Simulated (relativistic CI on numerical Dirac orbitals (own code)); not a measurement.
## Electric-dipole transitions in Fm²³⁺

Calculated at this level of theory: Dirac-Coulomb-Breit CI, orbitals from a KLI potential per configuration, model QED (radiative potential, 1s self-energy scaled to tabulated hydrogen-like ionisation energies), unscaled Slater integrals (own radial code, finite nucleus).

Configurations in the expansion (outside the closed core [Kr] 4d10 4f14): 5s2.5p6.5d9, 5s2.5p6.5d8.5f, 5s2.5p5.5d10, 5s2.5p6.5d8.6s, 5s2.5p6.5d8.5g, 5s.5p6.5d10, 5s2.5p5.5d9.5f, 5s2.5p6.5d8.6p, 5s2.5p6.5d7.5f.6s, 5s2.5p6.5d7.6s.6p, 5s2.5p6.5d8.6d, 5s2.5p5.5d9.5g, 5s.5p6.5d9.5f, 5s2.5p5.5d9.6s, 5s2.5p6.5d7.6s2, 5s2.5p6.5d6.5f.6s2, 5s2.5p6.5d6.5g.6s2, 5s2.5p5.5d7.5f.6s2. Double excitations out of closed p, d and f shells are left out; levels of such configurations are missing from the list, as are those of other unlisted configurations, and high levels can miss mixing partners.

```
λ vac (Å)                         Lower                          Upper   A (s⁻¹)        gf  Branching (%)
   43.407        5s2.5p6.5d9 2D_5/2 [1]   5s2.5p5.5d9.6s 2D°_5/2 [176]  7.68e+11  1.30e+00           93.8
   43.429        5s2.5p6.5d9 2D_5/2 [1]   5s2.5p5.5d9.6s 2F°_7/2 [175]  1.29e+12  2.92e+00           98.7
   50.586        5s2.5p6.5d9 2D_3/2 [2]     5s2.5p5.5d10 2P°_1/2 [146]  6.34e+12  4.87e+00          100.0
   56.671        5s2.5p6.5d9 2D_5/2 [1]   5s2.5p6.5d8.6p 2P°_3/2 [121]  8.74e+11  1.68e+00           89.1
   56.766        5s2.5p6.5d9 2D_3/2 [2]   5s2.5p6.5d8.6p 2F°_5/2 [135]  8.09e+11  2.34e+00           87.1
   57.011        5s2.5p6.5d9 2D_5/2 [1]   5s2.5p6.5d8.6p 2D°_5/2 [120]  7.08e+11  2.07e+00           88.3
   57.333        5s2.5p6.5d9 2D_5/2 [1]   5s2.5p6.5d8.6p 2D°_5/2 [118]  6.44e+11  1.90e+00           86.7
   57.420        5s2.5p6.5d9 2D_5/2 [1]   5s2.5p6.5d8.6p 2F°_7/2 [116]  4.87e+11  1.92e+00           84.0
   57.556        5s2.5p6.5d9 2D_3/2 [2]   5s2.5p6.5d8.6p 4D°_3/2 [129]  5.97e+11  1.19e+00           78.4
   61.586        5s2.5p6.5d9 2D_5/2 [1]   5s2.5p6.5d8.6p 2F°_7/2 [111]  4.45e+12  2.03e+01           99.8
   61.719        5s2.5p6.5d9 2D_5/2 [1]   5s2.5p6.5d8.6p 2P°_3/2 [110]  4.19e+12  9.57e+00           99.7
   61.997        5s2.5p6.5d9 2D_3/2 [2]   5s2.5p6.5d8.6p 2D°_3/2 [119]  4.42e+12  1.02e+01           99.7
   62.089        5s2.5p6.5d9 2D_5/2 [1]   5s2.5p6.5d8.5f 2D°_5/2 [109]  4.39e+12  1.52e+01           99.7
   62.888        5s2.5p6.5d9 2D_3/2 [2]   5s2.5p6.5d8.5f 2F°_5/2 [114]  5.17e+12  1.84e+01           99.9
   63.496        5s2.5p6.5d9 2D_5/2 [1]   5s2.5p6.5d8.6p 4G°_5/2 [105]  8.50e+11  3.08e+00           98.9
   63.602        5s2.5p6.5d9 2D_5/2 [1]   5s2.5p6.5d8.5f 2F°_7/2 [104]  1.70e+12  8.25e+00           99.6
   63.860        5s2.5p6.5d9 2D_5/2 [1]   5s2.5p6.5d8.5f 2P°_3/2 [103]  2.93e+12  7.17e+00           99.9
   63.906        5s2.5p6.5d9 2D_3/2 [2]   5s2.5p6.5d8.5f 2F°_5/2 [113]  1.87e+12  6.85e+00           98.5
   64.002        5s2.5p6.5d9 2D_5/2 [1]   5s2.5p6.5d8.5f 2F°_7/2 [102]  8.84e+11  4.34e+00           99.8
   64.098        5s2.5p6.5d9 2D_5/2 [1]   5s2.5p6.5d8.5f 2F°_7/2 [101]  5.95e+11  2.93e+00           99.2
   64.632        5s2.5p6.5d9 2D_5/2 [1]    5s2.5p6.5d8.5f 2D°_5/2 [99]  1.72e+12  6.45e+00           99.7
   65.174        5s2.5p6.5d9 2D_3/2 [2]   5s2.5p6.5d8.5f 2D°_3/2 [112]  2.69e+12  6.86e+00           99.7
   70.759        5s2.5p6.5d9 2D_3/2 [2]   5s2.5p6.5d8.5f 2P°_1/2 [100]  2.16e+12  3.24e+00          100.0
   97.275  5s2.5p6.5d8.5f 4I°_15/2 [15]   5s2.5p6.5d8.6d 4H_13/2 [155]  1.58e+11  3.13e+00           49.7
   100.54  5s2.5p6.5d8.5f 2I°_13/2 [11]   5s2.5p6.5d8.6d 2H_11/2 [149]  1.37e+11  2.49e+00           29.0
   167.90     5s2.5p6.5d8.6s 4F_9/2 [4]   5s2.5p6.5d8.6p 4F°_9/2 [117]  5.96e+10  2.52e+00           61.7
   168.10     5s2.5p6.5d8.6s 2D_5/2 [8]   5s2.5p6.5d8.6p 2F°_7/2 [122]  7.41e+10  2.51e+00           48.8
   170.89     5s2.5p6.5d8.6s 4F_9/2 [4]  5s2.5p6.5d8.6p 4G°_11/2 [115]  9.58e+10  5.03e+00          100.0
   171.69     5s2.5p6.5d8.6s 2F_7/2 [6]   5s2.5p6.5d8.6p 2D°_5/2 [118]  8.66e+10  2.30e+00           11.7
   172.48     5s2.5p6.5d8.6s 2F_7/2 [6]   5s2.5p6.5d8.6p 2F°_7/2 [116]  5.39e+10  1.92e+00            9.3
```

Terms are leading LS components. Brackets give the number of a level in order of energy, since labels repeat. The list gives strong lines, with weight on those to low levels, without lines whose two gauges differ by over a factor of 2.5, among the lowest 200 of 3147 levels, so that lines to higher ones, which can be the strongest, are missing. Levels whose partners in the same complex of configurations lie outside the list can be far off, and so can their lines. Rates are taken at the computed energies, electric ones in the length gauge.

At this charge energies of transitions that change n are usually good to better than 1 %, and those within a shell (Δn = 0) to a few per cent.

LS names give the leading component of a level, which can be under half, so a name can repeat, a term be missing and a line seem to break the LS rules.

Timing: the run behind this took 2.1 s (wall time) on one thread of Intel Xeon 6975P-C (Granite Rapids). The host was shared with other jobs.
